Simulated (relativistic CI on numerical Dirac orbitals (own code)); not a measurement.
# Calculated levels, Sg I

These numbers are calculated, not measured: Dirac-Coulomb-Breit CI, KLI orbitals optimised for each configuration, QED by a radiative potential, valence Slater integrals scaled by 0.85, P86 correlation energy added to each configuration (own radial code, finite nucleus).

Configuration list (outside the closed core [Rn] 5f14): 6d4 7s2, 6d3 7s2 7p, 6d5 7s, 6d4 7s 7p, 6d6, 6d4 7s 7d, 6d3 7s2 8s, 6d3 7s2 8p, 6d3 7s2 7d, 6d5 7p, 6d3 7s2 9s, 6d3 7s2 6f, 6d3 7s2 9p, 6d3 7s2 8d, 6d3 7s2 10s, 6d4 7s 8s, 6d3 7s2 7f, 6d3 7s2 10p, 6d3 7s2 9d, 6d3 7s2 5g, 6d3 7s2 10d, 6d5 7d, 6d2 7s2 7p 7d, 6d2 7s2 7p2, 6d 7s2 7p3, 6d2 7s 7p3, 6d2 7s 7p2 7d, 6d 7s2 7p2 8s, 6d 7s2 7p2 8p, 6d4 7p2, 6d3 7p3, 6d3 7p2 8s, 6d3 7p2 8p. Double excitations out of closed p, d and f shells are left out; levels of such configurations are missing from the list, as are those of other unlisted configurations, and high levels can miss mixing partners. These lack a partner that the ground configuration has and come out too high: 6d3 7s2 7d, 6d3 7s2 9s, 6d3 7s2 6f, 6d3 7s2 9p, 6d3 7s2 8d.

The lowest level is 6d4 7s2 5D_0, with 48 % of that term; Hund's rules for 6d4 7s2 give 5D with J = 0, in agreement.

| No. | Configuration | Term | J | E (cm⁻¹) | % | Next component (%) | jj configuration (%) |
| --- | --- | --- | --- | --- | --- | --- | --- |
| 1 | 6d4 7s2 | 5D | 0 | 0.0 | 48 | 36 3P | 6d3/2^4 (76) |
| 2 | 6d4 7s2 | 5D | 1 | 3689.7 | 73 | 18 3P | 6d3/2^3 6d5/2 (80) |
| 3 | 6d4 7s2 | 5D | 2 | 6443.6 | 78 | 4 3P | 6d3/2^2 6d5/2^2 (47) |
| 4 | 6d4 7s2 | 5D | 3 | 8419.2 | 69 | 10 3F | 6d3/2^2 6d5/2^2 (42) |
| 5 | 6d4 7s2 | 5D | 4 | 9737.6 | 48 | 26 3F | 6d3/2^3 6d5/2 (54) |
| 6 | 6d3(4F) 7p | 5G° | 2 | 10519.3 | 51 | 28 3F° | 6d3/2^3 7p1/2 (77) |
| 7 | 6d4 7s2 | 5D | 0 | 11862.5 | 38 | 27 3P | 6d3/2^2 6d5/2^2 (75) |
| 8 | 6d3(4F) 7p | 3D° | 1 | 12515.7 | 31 | 23 5F° | 6d3/2^3 7p1/2 (48) |
| 9 | 6d4 7s2 | 3H | 4 | 14920.7 | 40 | 24 5D | 6d3/2^2 6d5/2^2 (44) |
| 10 | 6d3(4F) 7p | 3D° | 2 | 14992.5 | 22 | 20 5F° | 6d3/2^2 6d5/2 7p1/2 (72) |
| 11 | 6d4(3P) 7s<4P> 7p | 5D° | 0 | 15446.3 | 25 | 25 6d3 7s2 7p 5D° | 6d3/2^4 7s 7p1/2 (40) |
| 12 | 6d3(4F) 7p | 5G° | 3 | 15764.8 | 57 | 15 3F° | 6d3/2^2 6d5/2 7p1/2 (79) |
| 13 | 6d5(6S) 7s | 7S | 3 | 15833.2 | 36 | 28 6d4 7s2 3G | 6d3/2^3 6d5/2 (24) |
| 14 | 6d4(5D) 7s<6D> 7p | 5P° | 1 | 16047.5 | 27 | 22 6d3 7s2 7p 5P° | 6d3/2^2 6d5/2 7p1/2 (40) |
| 15 | 6d5(6S) 7s | 7S | 3 | 16213.9 | 53 | 24 6d4 7s2 3G | 6d3/2^3 6d5/2^2 7s (27) |
| 16 | 6d4 7s2 | 3F | 2 | 16268.4 | 38 | 23 3D | 6d3/2^2 6d5/2^2 (46) |
| 17 | 6d4 7s2 | 3P | 1 | 16850.2 | 53 | 24 3D | 6d3/2^2 6d5/2^2 (69) |
| 18 | 6d4 7s2 | 3H | 5 | 18991.1 | 59 | 34 3G | 6d3/2^2 6d5/2^2 (92) |
| 19 | 6d4 7s2 | 3F | 2 | 19063.7 | 32 | 29 3D | 6d3/2^2 6d5/2^2 (72) |
| 20 | 6d3(4P) 7p | 5D° | 1 | 19108.7 | 27 | 18 5F° | 6d3/2^2 6d5/2 7p1/2 (24) |
| 21 | 6d3(4F) 7p | 5G° | 4 | 19233.6 | 29 | 19 3G° | 6d3/2^2 6d5/2 7p1/2 (58) |
| 22 | 6d4 7s2 | 3D | 3 | 19423.1 | 43 | 23 3F | 6d3/2^2 6d5/2^2 (62) |
| 23 | 6d4(5D) 7s<6D> 7p | 7F° | 0 | 19563.3 | 43 | 28 6d3 7s2 7p 5D° | 6d3/2^2 6d5/2 7p1/2 (37) |
| 24 | 6d4 7s2 | 3G | 4 | 20224.4 | 55 | 29 1G | 6d3/2^2 6d5/2^2 (81) |
| 25 | 6d3(4F) 7p | 5F° | 3 | 20280.5 | 24 | 14 5D° | 6d3/2 6d5/2^2 7p1/2 (29) |
| 26 | 6d4 7s 7p | 5P° | 2 | 20443.2 | 14 | 13 6d3 7s2 7p 5P° | 6d3/2^2 6d5/2^2 7s 7p1/2 (34) |
| 27 | 6d4(5D) 7s<6D> 7p | 7F° | 1 | 20552.9 | 58 | 12 6d3 7s2 7p 5D° | 6d3/2^3 6d5/2 7s 7p1/2 (38) |
| 28 | 6d3(4P) 7p | 5D° | 2 | 21073.1 | 21 | 12 5P° | 6d3/2^2 6d5/2 7p1/2 (40) |
| 29 | 6d4 7s2 | 3H | 6 | 21498.4 | 66 | 30 1I | 6d3/2^2 6d5/2^2 (87) |
| 30 | 6d3(2G) 7p | 3G° | 5 | 21521.0 | 28 | 14 3H° | 6d3/2^2 6d5/2 7p1/2 (57) |
| 31 | 6d4 7s2 | 3F | 4 | 22420.8 | 40 | 31 3H | 6d3/2 6d5/2^3 (50) |
| 32 | 6d4 7s2 | 3F | 3 | 23232.6 | 48 | 17 3G | 6d3/2 6d5/2^3 (65) |
| 33 | 6d4(5D) 7s<6D> 7p | 7F° | 2 | 23621.6 | 52 | 20 6d3 7s2 7p 5F° | 6d3/2^3 6d5/2 7s 7p1/2 (25) |
| 34 | 6d4 7s2 | 3D | 1 | 23777.3 | 51 | 22 3P | 6d3/2 6d5/2^3 (71) |
| 35 | 6d3(4F) 7p | 5D° | 0 | 23807.1 | 34 | 23 3P° | 6d3/2^3 7p3/2 (55) |
| 36 | 6d3(4F) 7p | 3G° | 3 | 24789.2 | 16 | 14 5G° | 6d3/2 6d5/2^2 7p1/2 (24) |
| 37 | 6d3(4F) 7p | 5D° | 1 | 24794.6 | 22 | 20 5F° | 6d3/2^3 7p3/2 (40) |
| 38 | 6d3(2G) 7p | 3H° | 4 | 25061.7 | 15 | 14 5D° | 6d3/2^2 6d5/2 7p1/2 (34) |
| 39 | 6d4 7s2 | 3P | 2 | 25160.2 | 44 | 24 1D | 6d3/2 6d5/2^3 (42) |
| 40 | 6d4 7s2 | 1S | 0 | 25474.9 | 45 | 30 3P | 6d3/2 6d5/2^3 (67) |
| 41 | 6d4(5D) 7s<6D> 7p | 7F° | 3 | 25709.2 | 24 | 16 6d3 7s2 7p 3G° | 6d3/2^2 6d5/2^2 7s 7p1/2 (19) |
| 42 | 6d3(2D) 7p | 3D° | 2 | 26098.5 | 23 | 12 3P° | 6d3/2 6d5/2^2 7p1/2 (31) |
| 43 | 6d3(2P) 7p | 3D° | 1 | 26148.1 | 42 | 14 3P° | 6d3/2 6d5/2^2 7p1/2 (45) |
| 44 | 6d3(2P) 7p | 1S° | 0 | 26379.1 | 26 | 20 3P° | 6d3/2 6d5/2^2 7p1/2 (42) |
| 45 | 6d4 7s2 | 3G | 5 | 26407.9 | 51 | 36 3H | 6d3/2 6d5/2^3 (87) |
| 46 | 6d3(4F) 7p | 5G° | 4 | 26599.6 | 42 | 23 3H° | 6d3/2 6d5/2^2 7p1/2 (39) |
| 47 | 6d4(5D) 7s<6D> 7p | 7F° | 3 | 26706.2 | 20 | 18 7D° | 6d3/2^2 6d5/2^2 7s 7p1/2 (20) |
| 48 | 6d3(4P) 7p | 5D° | 2 | 27111.3 | 20 | 15 1D° | 6d3/2 6d5/2^2 7p1/2 (40) |
| 49 | 6d3(2G) 7p | 3F° | 4 | 27577.1 | 18 | 10 1G° | 6d3/2^2 6d5/2 7p1/2 (38) |
| 50 | 6d3(4F) 7p | 5D° | 2 | 27700.0 | 25 | 11 6d4 7s 7p 7F° | 6d3/2^2 6d5/2 7p3/2 (23) |
| 51 | 6d4 7s2 | 3F | 4 | 28256.8 | 36 | 27 1G | 6d3/2^2 6d5/2^2 (49) |
| 52 | 6d4 7s2 | 3P | 2 | 28501.5 | 40 | 20 3F | 6d3/2^2 6d5/2^2 (42) |
| 53 | 6d3(4F) 7p | 5F° | 3 | 28772.1 | 20 | 17 3F° | 6d3/2^2 6d5/2 7p3/2 (22) |
| 54 | 6d3(4F) 7p | 5D° | 1 | 29101.7 | 35 | 13 6d4 7s 7p 7D° | 6d3/2^2 6d5/2 7p3/2 (35) |
| 55 | 6d4(5D) 7s<6D> 7p | 7F° | 3 | 29261.7 | 24 | 13 6d3 7s2 7p 5F° | 6d3/2^2 6d5/2 7p3/2 (28) |
| 56 | 6d3(2H) 7p | 3I° | 5 | 29283.2 | 28 | 17 3H° | 6d3/2^2 6d5/2 7p1/2 (31) |
| 57 | 6d4 7s2 | 1I | 6 | 29823.8 | 65 | 28 3H | 6d3/2 6d5/2^3 (85) |
| 58 | 6d3(2F) 7p | 1D° | 2 | 29937.7 | 16 | 15 6d4 7s 7p 7D° | 6d3/2^2 6d5/2 7p1/2 (33) |
| 59 | 6d4 7s2 | 1F | 3 | 30051.5 | 43 | 14 3F | 6d3/2 6d5/2^3 (68) |
| 60 | 6d4 7s2 | 3P | 2 | 30471.1 | 29 | 16 6d5 7s 5G | 6d3/2^2 6d5/2^2 (39) |
| 61 | 6d3(2G) 7p | 3G° | 3 | 30754.5 | 20 | 14 3D° | 6d3/2^2 6d5/2 7p3/2 (28) |
| 62 | 6d4(5D) 7s<6D> 7p | 7F° | 4 | 30792.2 | 37 | 14 6d3 7s2 7p 3G° | 6d3/2 6d5/2^2 7p1/2 (25) |
| 63 | 6d4(5D) 7s<6D> 7p | 7D° | 1 | 31198.6 | 24 | 21 6d3 7s2 7p 3D° | 6d3/2^2 6d5/2 7p3/2 (26) |
| 64 | 6d3(4F) 7p | 5D° | 4 | 31320.6 | 22 | 17 3H° | 6d3/2 6d5/2^2 7p1/2 (22) |
| 65 | 6d3(4F) 7p | 5G° | 5 | 31825.4 | 56 | 6 3H° | 6d3/2^2 6d5/2 7p3/2 (35) |
| 66 | 6d5(4G) 7s | 5G | 3 | 32052.1 | 36 | 14 5D | 6d5/2 7s (35) |
| 67 | 6d3(4P) 7p | 3D° | 2 | 32152.8 | 30 | 9 5D° | 6d3/2^2 6d5/2 7p3/2 (44) |
| 68 | 6d3(2F) 7p | 3G° | 3 | 32176.6 | 22 | 13 6d4 7s 7p 3G° | 6d3/2^2 6d5/2 7p3/2 (18) |
| 69 | 6d3(2P) 7p | 3P° | 0 | 32319.4 | 41 | 36 5D° | 6d3/2^2 6d5/2 7p3/2 (56) |
| 70 | 6d4(5D) 7s<6D> 7p | 7P° | 2 | 33162.6 | 45 | 7 6d3 7s2 7p 3D° | 6d3/2^3 6d5/2 7s 7p3/2 (20) |

Energies count from the lowest computed level; ° marks odd parity. Percentages are summed over parent terms; the parents shown are those of the largest component, closed shells are left out there, and <> holds an intermediate term. Filled j subshells are mostly left out of the jj labels.

The mean weight of the leading LS term, summed over parents, in these 70 levels is 37 %, and that of the leading jj configuration (from the same eigenvectors) 46 %.

Correlation outside the listed configurations is missing or only estimated: errors of thousands of cm⁻¹ between configurations and terms are usual at this charge. Rates and lifetimes follow the computed energies and can be off by large factors. The fine structure of a lone outer electron comes out too small, for d and f at times inverted, and misplaced configurations move strength between like terms.

LS names give the leading component of a level, which can be under half, so a name can repeat, a term be missing and a line seem to break the LS rules.

Time and hardware: the calculation behind this took 16 s (wall time) on one thread of Arm Neoverse V2. The host was shared, so the time is rough.
